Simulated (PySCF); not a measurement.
Constitutional and geometric isomers with formula CH3BO. All species are isolated molecules in the gas phase. One relaxed conformer stands for each flexible species; it need not be the lowest. Strings in code marks are SMILES. All members: neutral, multiplicity 1. Level: B3LYP-D3(BJ)/def2-TZVP (PySCF), beside PBE-D3(BJ)/def2-TZVP // B3LYP-D3(BJ)/def2-TZVP (PySCF) at the same geometries. B3LYP has the VWN-RPA correlation part, as in Gaussian. 

```json
[
 {"species": "`[H]/B=C/O` (B–C–O–H torsion 0°)", "HOMO–LUMO gap, PBE (eV)": "1.70", "HOMO–LUMO gap, B3LYP-D3(BJ) (eV)": "withheld"},
 {"species": "`BC=O` (H–B–C–O torsion 86°)", "HOMO–LUMO gap, PBE (eV)": "3.24", "HOMO–LUMO gap, B3LYP-D3(BJ) (eV)": "5.22"},
 {"species": "`C=BO` (C–B–O–H torsion 180°)", "HOMO–LUMO gap, PBE (eV)": "4.18", "HOMO–LUMO gap, B3LYP-D3(BJ) (eV)": "5.56"},
 {"species": "`B1CO1`", "HOMO–LUMO gap, PBE (eV)": "5.54", "HOMO–LUMO gap, B3LYP-D3(BJ) (eV)": "7.45"},
 {"species": "`CB=O`", "HOMO–LUMO gap, PBE (eV)": "7.86", "HOMO–LUMO gap, B3LYP-D3(BJ) (eV)": "9.49"}
]
```

Problem. Fit y = a + b·x, y being the HOMO–LUMO gap at the first level, to the 4 complete rows by least squares, with x = the PBE value in eV. Give a, b and the rms residual, and predict the withheld value.

Solution. Means of the 4 rows: x̄ = 5.205, ȳ = 6.93 eV. Σ(x − x̄)² = 12.073 and Σ(x − x̄)(y − ȳ) = 11.735, so b = 0.972 and a = ȳ − b·x̄ = 1.871 eV. The rms residual is 0.233 eV. At x = 1.7 the line gives 3.52 eV, outside the range of the fitted rows. The run for `[H]/B=C/O` (B–C–O–H torsion 0°) gave 3.41 eV, so the line is off by 0.11 eV, within twice the rms residual.

Codes: PySCF.
